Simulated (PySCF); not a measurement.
**Tl(CH3)3 at several levels of theory**

Computed with PySCF 2.14.0 (density fitting, no spin-orbit coupling) at the geometry relaxed with PBE:

```xyz
13
Tl(CH3)3 (singlet; a saddle point, relaxed within its symmetry)
Tl    0.0000    0.0000   -0.6223
C     2.2608    0.0000   -0.6382
H     2.5979    0.0000   -1.6938
H     2.6451    0.9078   -0.1363
H     2.6451   -0.9078   -0.1363
C    -1.1304    1.9579   -0.6382
H    -1.2990    2.2498   -1.6938
H    -2.1087    1.8368   -0.1363
H    -0.5364    2.7446   -0.1363
C    -1.1304   -1.9580   -0.6382
H    -1.2989   -2.2499   -1.6938
H    -0.5363   -2.7446   -0.1363
H    -2.1087   -1.8368   -0.1363
```

| level | basis | state | HOMO (eV) | gap (eV) | charge on Tl1 (e) | dipole about the centre of mass (D) | largest force component (eV/Å) |
| --- | --- | --- | --- | --- | --- | --- | --- |
| PBE | Tl def2-SVP with ECP60, C def2-SVP, H def2-SVP | singlet | -5.57 | 4.04 | 0.38 | 0.07 | 0.02 |
| B3LYP | the same | singlet | -6.43 | 5.32 | 0.42 | 0.06 | 0.22 |
| PBE | Tl def2-TZVP with ECP60, C def2-TZVP, H def2-TZVP | singlet | -5.67 | 4.04 | 0.80 | 0.05 | 0.28 |
| PBE | Tl x2c-SVPall, C x2c-SVPall, H x2c-SVPall | singlet | -5.60 | 4.06 | 0.55 | 0.07 | 0.15 |

Charges are Mulliken's, which hang on the basis. The relaxation used the grid (50, 194), these runs (75, 302) or, all-electron (x2c bases, spin-free X2C Hamiltonian), (99, 590).

**Question.** A further run in the first row's basis gives HOMO (eV) -6.05, gap (eV) 4.92, charge on Tl1 (e) 0.45, dipole about the centre of mass (D) 0.06, largest force component (eV/Å) 0.20. Which level was it?
A. BP86
B. BLYP
C. TPSSh

**Answer.** C. The others give HOMO -5.38 eV (BLYP); -5.67 eV (BP86).

In the first row's basis the gap widens with exact exchange: 3.9 to 4.1 eV for BLYP, PBE, BP86 (none); 4.9 to 5.3 eV for TPSSh, B3LYP (a fixed share).

Run times: 7 timed runs behind this (inputs of 13 atoms) took 11 to 44 s of wall time each (median 16 s), on 2 threads of Arm Neoverse V1. The hosts were shared, so the times are rough.
